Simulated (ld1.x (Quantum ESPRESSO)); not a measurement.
# Plane-wave convergence, TM potential for S (Z = 16)

ld1.x (Quantum ESPRESSO) 7.5 input, shortened:

```
&input
   title='S', zed=16., rel=1, dft='PBE', iswitch=3,
   config='[Ne] 3s2 3p3.5 3d-2'
 /
 &inputp
   pseudotype=2, tm=.true., lloc=2,
   nlcc=.true., new_core_ps=.true.
 /
3
2S  1  0   2.00   0.00  0.60  0.60  0.0
2P  2  1   6.00   0.00  0.75  0.75  0.0
3D  3  2  -2.00  -0.05  0.70  0.70  0.0
 &test
   configts(1)='2s2 2p6 3s2 3p3.5'
 /
```

Occupied shells without a wave of their own: 3p, 3s. They enter only through the test configuration that unscreens the potential, and ld1.x also counts them in the model core charge.

The pseudo-atom Hamiltonian at the reference potential is diagonalised in spherical Bessel functions j_l(qr) that vanish at 20 bohr, with q² up to the cutoff. All-electron valence levels (Ry): 2s -15.9692, 3s -1.6348, 2p -11.9126, 3p -0.8602.

How do the lowest levels (Ry) of each channel move with the cutoff, and are there ghosts?

```csv
cutoff (Ry),s #1,s #2,s #3,p #1,p #2,d #1,d #2,f #1,Σ f·Δε (mRy)
8,-9.0320,-0.7076,-0.0998,-1.6739,-0.1329,-0.0416,0.0306,0.0395,79678.3
15,-12.0294,-1.0484,-0.1357,-2.7591,-0.1957,-0.0458,0.0262,0.0395,66270.7
25,-14.3257,-1.3611,-0.1663,-3.9223,-0.2680,-0.0488,0.0234,0.0395,53820.3
35,-15.3205,-1.5259,-0.1821,-4.9705,-0.3373,-0.0504,0.0221,0.0395,44969.2
50,-15.7634,-1.6237,-0.1917,-6.2285,-0.4238,-0.0518,0.0210,0.0395,36037.8
70,-15.8140,-1.6466,-0.1940,-7.6712,-0.5263,-0.0526,0.0204,0.0395,26875.4
100,-15.8302,-1.6482,-0.1942,-9.5156,-0.6616,-0.0531,0.0199,0.0395,15299.4
140,-15.9009,-1.6507,-0.1944,-10.8991,-0.7652,-0.0534,0.0198,0.0395,6490.4
180,-15.9463,-1.6529,-0.1946,-11.5867,-0.8180,-0.0534,0.0197,0.0395,2084.3
260,-15.9640,-1.6537,-0.1946,-11.9003,-0.8441,-0.0535,0.0197,0.0395,73.9
400,-15.9674,-1.6540,-0.1947,-11.9108,-0.8453,-0.0535,0.0197,0.0395,0.0
```

Result: no extra level below or beside the all-electron valence levels (s, p, d, f tested); 10 mRy is reached at over 300 Ry and 1 mRy at over 300 Ry.

ld1.x takes every shell without a wave as core, so the model core holds the 3p, 3s electrons as well and exchange and correlation see them twice. This cancels in the reference configuration, but the file is broken for other ones, and its errors say nothing about a proper core correction. Its largest configuration-test error is -707 meV.

Timing: the calculation behind this took 1.2 s (wall time) on one thread (processor not recorded).
